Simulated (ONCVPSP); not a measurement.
## Logarithmic derivatives: Lu (Z = 71), ONCV

ONCVPSP 4.0.1 input, shortened (lines: element, Z, core and valence counts, functional; n l f; lmax; l rc ep ncon nbas qcut; lloc lpopt rc5 dvloc0; l nproj debl; icmod fcfact rcfact), LDA (Perdew-Zunger), scalar-relativistic:

```
  Lu 71.00    9    3        3      upf
    1    0    2.00
    2    0    2.00
    2    1    6.00
    3    0    2.00
    3    1    6.00
    3    2   10.00
    4    0    2.00
    4    1    6.00
    4    2   10.00
    4    3   14.00
    5    0    2.00
    5    1    6.00
    3
    0    1.15    0.00    4    7    4.70
    1    2.10    0.00    4    7    6.00
    2    1.70    0.07    4    9    5.50
    3    0.95    0.00    4    9   21.00
    4    5    0.70    3.00
    0    2    1.90
    1    2    2.10
    2    2    3.60
    3    2    1.10
    0    0.00    0.00
```

In the s channel the program set the typed energies aside and used -3.235, 0.250 Ha. In the p channel the program set the typed energies aside and used -2.141, 0.050 Ha. In the d channel the program set the typed energies aside and used 0.050, 3.650 Ha. In the f channel the program set the typed energies aside and used -1.344, 0.250 Ha.

The phase is arctan(r·R′/R) of the radial function R(r), unwrapped; energies in Ha, scanned from -5 to 5 Ha. A pole is an energy at which the radial function vanishes at the test radius. The pseudo phase is shifted by a multiple of π to meet the all-electron one at the reference energy, and phase errors are pseudo minus all-electron; the curves can meet again beyond the range given. Levels narrower than the energy grid can be missing from the lists of poles. Where the grid stepped over a known ghost or core level, its pole and its step of π were put in at the level’s energy.

| channel | radius (bohr) | reference energy (Ha) | poles, all-electron | poles, pseudo | unbroken range about the reference energy with phases within 0.05 rad | phase error 1 Ha above the reference energy (rad) |
| --- | --- | --- | --- | --- | --- | --- |
| s | 1.17 | -3.23 | 2.25 | 2.25 | the whole range | -0.000 |
| p | 2.14 | -2.14 | -1.81, 3.66 | -3.73, -1.81, 3.63 | above -3.7 | +0.000 |
| d | 1.72 | 0.05 | 1.32 | 1.32 | the whole range | -0.000 |
| f | 0.96 | -1.34 | 0.27 | 0.27 | the whole range | -0.000 |

Note: ghosts flagged at negative energy: s at -413.4 eV, p at -101.4 eV; GHOST(+) flagged for d at 231.2 eV. A true bound ghost makes a file unfit for plane-wave use.

Phases in the s channel:

| E (Ha) | all-electron | pseudo |
| --- | --- | --- |
| -4.96 | -0.089 | -0.090 |
| -4.72 | -0.266 | -0.267 |
| -4.48 | -0.435 | -0.436 |
| -4.24 | -0.589 | -0.589 |
| -4.00 | -0.723 | -0.723 |
| -3.76 | -0.837 | -0.838 |
| -3.52 | -0.934 | -0.934 |
| -3.28 | -1.015 | -1.015 |
| -3.04 | -1.083 | -1.083 |
| -2.80 | -1.141 | -1.141 |
| -2.56 | -1.191 | -1.191 |
| -2.32 | -1.234 | -1.234 |
| -2.08 | -1.271 | -1.271 |
| -1.84 | -1.304 | -1.304 |
| -1.60 | -1.333 | -1.333 |
| -1.36 | -1.358 | -1.358 |
| -1.12 | -1.381 | -1.381 |
| -0.88 | -1.402 | -1.402 |
| -0.64 | -1.421 | -1.421 |
| -0.40 | -1.439 | -1.439 |
| -0.16 | -1.455 | -1.455 |
| 0.08 | -1.470 | -1.470 |
| 0.32 | -1.483 | -1.483 |
| 0.56 | -1.496 | -1.496 |
| 0.80 | -1.509 | -1.509 |
| 1.04 | -1.520 | -1.520 |
| 1.28 | -1.531 | -1.531 |
| 1.52 | -1.541 | -1.541 |
| 1.76 | -1.551 | -1.551 |
| 2.00 | -1.561 | -1.561 |
| 2.24 | -1.570 | -1.570 |
| 2.48 | -1.579 | -1.579 |
| 2.72 | -1.588 | -1.588 |
| 2.96 | -1.597 | -1.597 |
| 3.20 | -1.605 | -1.606 |
| 3.44 | -1.614 | -1.614 |
| 3.68 | -1.622 | -1.623 |
| 3.92 | -1.630 | -1.631 |
| 4.16 | -1.639 | -1.640 |
| 4.40 | -1.647 | -1.648 |
| 4.64 | -1.655 | -1.657 |
| 4.88 | -1.664 | -1.666 |

The ONCVPSP run behind this took 7.3 s (wall time) on one thread (processor not recorded).
